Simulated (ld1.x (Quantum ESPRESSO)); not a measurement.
**Configuration tests for Am (PAW)**

| Property | Result |
| --- | --- |
| Element | americium |
| Generator | ld1.x (Quantum ESPRESSO) 7.5 |
| Type | PAW |
| Functional | LDA (PZ) |
| Relativity | scalar-relativistic |
| Frozen core | [Xe] 4f14 |
| Valence charge | 27 |
| Reference configuration | 5d10 5f7 6s2 6p6 6d0 7s2 7p0 |
| Partial waves | 6s (bound): rcut 1.75, rcutus 2.05 bohr; 7s (bound): rcut 1.75, rcutus 2.05 bohr; 6p (bound): rcut 2.60, rcutus 3.35 bohr; 7p (bound, empty): rcut 2.60, rcutus 3.35 bohr; 5d (bound): rcut 1.10, rcutus 1.55 bohr; 6d (bound, empty): rcut 1.10, rcutus 1.55 bohr; 5f (bound): rcut 1.65, rcutus 1.80 bohr; 5f channel at 1.4 Ry: rcut 1.65, rcutus 1.80 bohr |
| Local potential | all-electron potential smoothed inside 3.15 bohr (lloc = -1) |
| Core correction | Bessel-smoothed model core, default radius (core density twice the valence density) |
| Augmentation charge | GAUSS, radius 1.20 bohr |

Energies are relative to the spin-unpolarised reference configuration 5d10 5f7 6s2 6p6 6d0 7s2 7p0; without spin polarisation the order of configurations can differ from experiment. Not all tests gave a result: test run stopped at test 6 of 9 (negative rho), 2 before it not solved. Left out of the table: 5d10 5f6 6s2 6p6 6d0 7s0 7p0 (solver errors, printed error -6351 eV); 5d10 5f7 6s1 6p6 6d0 7s2 7p0 (solver errors, printed error -6803 eV).

```json
{"valence configuration": "5d10 5f7 6s2 6p6 6d0 7s1 7p0", "charge": "+1", "ΔE all-electron (eV)": "6.646", "error AE − PS (meV)": "-5.0"}
{"valence configuration": "5d10 5f7 6s2 6p6 6d0 7s0 7p0", "charge": "+2", "ΔE all-electron (eV)": "18.786", "error AE − PS (meV)": "-12"}
{"valence configuration": "5d10 5f7 6s2 6p6 6d1 7s1 7p0", "charge": "0", "ΔE all-electron (eV)": "2.749", "error AE − PS (meV)": "+0.6"}
```

The run behind this took 5.3 s of wall time on one thread (processor not recorded).
